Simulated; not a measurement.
All-electron atom: Si4+ in [He] 2s2 2p4 3p2 (not the ground configuration). All-electron calculation, Dirac Kohn-Sham, RPBE, spin-unpolarised, spherical densities, finite nucleus; open shells fill j = l - 1/2 first; Fermi nuclear charge, rms radius 3.1224 fm. Program: a radial shooting solver on a logarithmic mesh with Libxc functionals.

Normalised radial functions P(r) = r R(r) (large component), r in bohr:

```
   r/bohr * 3s1/2 (the largest magnitude, 0.895, reaches the edge; | marks zero)
 0.004521                             |*
 0.005701                             | *
  0.00719                             | *
 0.009067                             |  *
  0.01143                             |  *
  0.01442                             |   *
  0.01833                             |    *
  0.02312                             |     *
  0.02916                             |     *
  0.03677                             |      *
  0.04637                             |       *
  0.05848                             |       *
  0.07375                             |      *
    0.093                             |     *
   0.1173                             |   *
   0.1479                             *
   0.1865                        *    |
   0.2352                    *        |
   0.2991                *            |
   0.3771               *             |
   0.4756                  *          |
   0.5998                         *   |
   0.7564                             |     *
    0.954                             |                 *
    1.203                             |                        *
    1.517                             |                          *
    1.913                             |                     *
    2.413                             |            *
    3.043                             |     *
    3.838                             | *
     4.84                             *
```

3s1/2 (empty): eigenvalue -61.932 eV, 2 radial nodes at r = 0.147, 0.661 bohr, <r> = 1.57 bohr, 90 % of the charge inside 2.31 bohr.

Timing: the calculation behind this took 0.09 s of wall time on one thread (processor not recorded).
